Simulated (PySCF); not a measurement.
# Computed vibrations of [Ce(CN)3]+

[Ce(CN)3]+ (singlet). PySCF 2.14.0, RKS PBE, Ce lcecp-2-SVP with ECP46, C def2-SVP, N def2-SVP; non-relativistic Hamiltonian with scalar-relativistic core potentials where named; density fitting; no spin-orbit coupling. Central differences of gradients.

```xyz
7

Ce    0.0000    0.0000    0.0000
C     2.2858    0.0000    0.0000
N     3.4715    0.0000    0.0000
C    -1.1429    1.9795    0.0000
N    -1.7358    3.0064    0.0000
C    -1.1429   -1.9796    0.0000
N    -1.7357   -3.0064    0.0000
```

Run from Python with OMP_NUM_THREADS=2. Where DIIS fails, smearing, a level shift and second-order steps follow.
It took 46 s on 2 threads of Arm Neoverse V2, with other jobs on the host.

(1) What are the harmonic wavenumbers and infrared intensities?

(2) Is this a minimum?

Answers

(1) Modes are labelled in D3h; negative numbers are unstable modes, those under 60 cm⁻¹ near the noise; a finer grid moves soft modes by up to 10 cm⁻¹.
| cm⁻¹ | km/mol | symmetry |
| --- | --- | --- |
| -107 | – | a2'' |
| 53 | 3.9 | e' |
| 53 | 3.9 | e' |
| 73 | 0.9 | a2'' |
| 117 | 0.0 | e'' |
| 117 | 0.0 | e'' |
| 155 | 0.0 | a2' |
| 283 | 0.1 | e' |
| 283 | 0.1 | e' |
| 391 | 0.0 | a1' |
| 429 | 104.2 | e' |
| 429 | 104.2 | e' |
| 2131 | 455.7 | e' |
| 2131 | 455.7 | e' |
| 2147 | 0.0 | a1' |

(2) No: 1 unstable; the lowest moves the atoms so:
```
Ce   0.00  0.00 -0.18
C    0.00  0.00  0.55
N    0.00  0.00  0.14
C    0.00  0.00  0.55
N    0.00  0.00  0.14
C    0.00  0.00  0.55
N    0.00  0.00  0.14
```
